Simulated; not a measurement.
Reactions of C₂H₃BrF₂ (`FCC(F)Br`).

Gas-phase electronic energies from the program, PBE0-D4/def2-TZVP geometries. CCSD(T)/CBS adds triple-zeta CCSD(T) − MP2 to the extrapolated MP2 energy (def2 sets, frozen cores). This one scheme is used for every species. Double bonds are as drawn, so ΔE can hold a change between cis and trans. DFT in def2-TZVPP. For Br, Ge outer-core shells are correlated without core-valence functions, which leaves a few kJ/mol of doubt a bond. Scalar relativity is left out up to krypton. Each species was taken in one conformer, which may not be the lowest.

| reaction | PBE-D4 (kJ/mol) | r2SCAN-D4 (kJ/mol) | ωB97M-V (kJ/mol) | CCSD(T)/CBS(def2) (kJ/mol) |
| --- | --- | --- | --- | --- |
| `FCC(F)Br` + GeH₄ → `FC[CH](F)[GeH3]` + HBr | -21 | -21 | -24 | -27 |
| `FCC(F)Br` + H₂ → `FCBr` + `CF` | -40 | -38 | -41 | -41 |
| `FCC(F)Br` + `[BH2][AlH][O]C` → `[BH2][Al]([CH2]F)[O]C` + `FCBr` | -9 | -4 | -5 | -4 |
| `FCC(F)Br` + `F/C=C/C(F)(F)F` → `FC/C(F)=C\C(F)(F)F` + `FCBr` | 5 | 7 | 8 | 11 |
| `FCC(F)Br` + HBr → `FC(Br)Br` + `CF` | 36 | 43 | 47 | 45 |

Largest T1 diagnostic: 0.012, for `F/C=C/C(F)(F)F`.

Wall-clock times of runs on species here: PBE0-D4/def2-TZVP vibrational analysis (9 runs), 0.15 s to 2.2 min each. They ran on 2 to 4 threads of AMD EPYC 7R13 or Arm Neoverse V1 (where recorded), plus one NVIDIA H100 GPU for 2 of the runs. Some shared hosts and GPUs; development build.
